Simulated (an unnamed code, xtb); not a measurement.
**Ge2H5NSi: which of two structures lies lower**

Structure a is a singlet given by its coordinates and structure b is a singlet given by its coordinates. Both are isolated molecules in the gas phase, relaxed with BLYP-D3(BJ)/def2-SVP.

a (Å):

```tsv
atom	x (Å)	y (Å)	z (Å)
Ge	1.8038	-0.8181	0.6025
Ge	0.5250	0.1595	-1.3554
N	-1.0862	-0.2652	-0.5861
Si	-0.6429	-1.4556	0.7113
H	-2.0176	0.1191	-0.7908
H	-1.3792	-1.0950	1.9769
H	-1.1063	-2.8366	0.3277
H	2.3585	-2.0589	-0.2534
H	0.2310	1.1807	-2.5380
```

Close contacts (Å): Ge1–Ge2 2.53, Ge1–Si4 2.53, Ge2–N3 1.84, N3–Si4 1.82, Ge1–H8 1.61, Ge2–H9 1.59, N3–H5 1.03, Si4–H6 1.51, Si4–H7 1.51.

b (Å):

| atom | x (Å) | y (Å) | z (Å) |
| --- | --- | --- | --- |
| Ge | 1.7558 | -1.7627 | 0.0473 |
| Ge | 0.9521 | 0.9520 | -0.3842 |
| N | 0.1605 | -0.9230 | -0.0047 |
| Si | -1.5275 | -1.4005 | 0.1095 |
| H | -2.2261 | -0.5783 | 1.1538 |
| H | -1.6255 | -2.8534 | 0.4798 |
| H | -2.2243 | -1.1826 | -1.2032 |
| H | 2.4366 | -0.0274 | -0.1251 |
| H | 1.0516 | 0.7120 | -1.9940 |

Close contacts (Å): Ge1–Ge2 2.86, Ge1–N3 1.80, Ge2–N3 2.07, N3–Si4 1.76, Ge1–H8 1.87, Ge2–H8 1.80, Ge2–H9 1.63, Si4–H5 1.50, Si4–H6 1.50, Si4–H7 1.50.

Energies in hartree; the thermal terms are from BLYP-D3(BJ)/def2-SVP harmonic frequencies (ideal gas, rigid rotor, one conformer each, 298.15 K, 1 atm) and include the zero-point energy:

```
                               a            b
E, CCSD(T)/def2-SVP  −4497.112481  −4497.119274
    E, MP2/def2-SVP  −4497.057472  −4497.063296
  E, MP2/def2-TZVPP  −4497.871938  −4497.875332
  zero-point energy      0.045253      0.043060
       H(298 K) − E      0.053322      0.051128
       G(298 K) − E      0.012867      0.009722
```

Question: Correct the CCSD(T) difference for the basis set by the MP2 change, then work out ΔE, ΔE₀, ΔH and ΔG for a → b in kJ/mol (1 Eh = 2625.50 kJ/mol) and the equilibrium ratio [b]/[a].

Answer: 1. Differences b − a: CCSD(T) −0.006793, MP2 in the small set −0.005824, MP2 in the large set −0.003394 Eh.
2. ΔE = −0.006793 + (−0.003394 − (−0.005824)) = −0.004363 Eh = −11.46 kJ/mol.
3. ΔE₀ = ΔE + ΔZPE = −0.004363 + (−0.002193) Eh = −17.21 kJ/mol.
4. ΔH = ΔE + (−0.002194) Eh = −17.22 kJ/mol.
5. ΔG = ΔE + (−0.003145) Eh = −19.71 kJ/mol, so ΔS = (ΔH − ΔG)/T = +8.4 J/(mol K).
6. kT = 0.9442 mEh, so K = [b]/[a] = exp(−ΔG/kT) = exp(+7.95) ≈ 2.8 × 10^3.

Structure b is favoured at this temperature. An error of 4 kJ/mol in ΔG would change K by a factor of 5. HF/STO-3G gave ΔE the other sign. Mirror images and further conformers aren't counted.

Other levels gave ΔE = −79.0 (GFN2-xTB); +25.1 (HF/STO-3G, GFN2-xTB geometries); −21.9 (r2SCAN-D4/def2-SVP, GFN2-xTB geometries); −26.6 (BLYP-D3(BJ)/def2-SVP); −22.4 (HF/def2-SVP); −15.3 (MP2/def2-SVP); −17.8 (CCSD(T)/def2-SVP) kJ/mol. The correlated steps freeze 24 core orbitals; the filled d shell of Ge is correlated, in a basis made for valence electrons. Programs: unnamed code, xtb 6.7.1.

Wall-clock times with 9 atoms in the input: unnamed code (12 runs), 0.3 to 47 s each. They ran on 2 threads of Intel Xeon 6975P-C (Granite Rapids). Each time covers all that its run computed. The hosts were shared, and the unnamed code was a development build.
